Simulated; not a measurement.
A set of 12 reactions (hydrolysis), with CCSD(T)/CBS values in kJ/mol:

```
                                                        reaction      ΔE
                                 `F[Si]S` + H₂O → `O[Si]F` + H₂S   -55.7
           `[F][Ga]([SH])[Cl]` + H₂O → `[OH][Ga]([F])[Cl]` + H₂S    40.6
           `[NH2][GeH2][B](O)O` + H₂O → `OB(O)O` + `[NH2][GeH3]`  -133.5
`[F][Sn]([F])([F])[GeH3]` + H₂O → `[OH][Sn]([F])([F])[F]` + GeH₄    60.0
        `[F][GeH2][C](F)(F)F` + H₂O → `[OH][GeH2][F]` + `FC(F)F`   -87.1
                               `C=C(S)S` + H₂O → `C=C(O)S` + H₂S    21.5
                `N#[C][GaH][OH]` + H₂O → `[OH][GaH][OH]` + `C#N`   -17.5
                           `CCCC(C)CC` + H₂O → `CCC(C)O` + `CCC`    35.7
                         `CC(C)CC(C)C` + H₂O → `CC(C)CO` + `CCC`    53.4
                                 `COCCOC` + H₂O → `COCO` + `COC`    27.7
                                 `CB(C)O` + H₂O → `CB(O)O` + CH₄  -120.5
 `[CH3][Ga]([CH3])[BH]Cl` + H₂O → `[CH3][Ga]([CH3])[OH]` + `BCl`   -89.6
```

Isolated molecules relaxed with PBE0-D4/def2-TZVP; ΔE leaves out vibrations. CBS: MP2 limit from def2 TZ/QZ plus the TZ coupled-cluster correction, frozen cores. Small cases extrapolate CCSD(T) itself. DFT in def2-TZVPP. B3LYP here is the variant with VWN-RPA as its local correlation; programs differ in this. Elements past krypton have def2 core potentials. For Ga, Ge, Sn outer-core shells are correlated without core-valence functions, which leaves a few kJ/mol of doubt a bond. Scalar relativity is left out up to krypton. Each species was taken in one conformer, which may not be the lowest.

(1) Give the mean, mean absolute and largest difference (level minus CCSD(T)/CBS, kJ/mol) for: PBE0-D4, B3LYP-D4, ωB97M-V, B2PLYP, PBE, PBE0, B3LYP, HF/def2-TZVPP, MP2/def2-TZVPP, CCSD/def2-TZVPP, CCSD(T)/def2-TZVPP, HF/def2-QZVPP, MP2/def2-QZVPP, SCS-MP2/def2-QZVPP. (Estimate.)

The largest T1 diagnostic in the set is 0.015, for `N#[C][GaH][OH]` (customary mark 0.02).

CCSD(T)/CBS is a level of theory with its own doubt, and the functionals carry their triple-zeta basis error, so these figures describe this set and don't rank the functionals.

Results:

(1) Computed: 
| level | mean | mean absolute | largest |
| --- | --- | --- | --- |
| PBE0-D4 | -0.1 | 5.7 | -10.2 |
| B3LYP-D4 | -5.3 | 6.4 | -14.8 |
| ωB97M-V | -5.1 | 5.3 | -12.2 |
| B2PLYP | -9.5 | 9.5 | -17.8 |
| PBE | -3.4 | 8.9 | -23.2 |
| PBE0 | -3.7 | 7.1 | -19.2 |
| B3LYP | -11.4 | 11.8 | -29.8 |
| HF/def2-TZVPP | -20.6 | 20.6 | -38.2 |
| MP2/def2-TZVPP | -2.4 | 4.5 | -9.7 |
| CCSD/def2-TZVPP | -6.5 | 6.5 | -9.3 |
| CCSD(T)/def2-TZVPP | -4.7 | 4.7 | -7.7 |
| HF/def2-QZVPP | -21.0 | 21.0 | -39.0 |
| MP2/def2-QZVPP | 0.2 | 3.9 | 8.1 |
| SCS-MP2/def2-QZVPP | -4.9 | 5.2 | -10.9 |

Wall times of runs on species here (3 to 23 atoms): PBE0-D4/def2-TZVPP single point (34 runs), 0.2 to 8.5 s each on 2 to 4 threads, plus one NVIDIA H100 GPU for 3 of the runs; wB97M-V/def2-TZVPP single point (34 runs), 0.55 to 17 s each on 2 to 4 threads, plus one NVIDIA H100 GPU for 3 of the runs; PBE0-D4/def2-TZVP relaxation (34 runs), 0.6 s to 3.3 min each on 2 to 4 threads, plus one NVIDIA H100 GPU for 3 of the runs; PBE0-D4/def2-TZVP vibrational analysis (29 runs), 0.8 s to 3.9 min each on 2 to 4 threads, plus one NVIDIA H100 GPU for one of the runs. They ran on various AMD EPYC, Arm Neoverse and Intel Xeon processors (where recorded). Some hosts and some GPUs were shared, so the times are rough. The program was a development build.
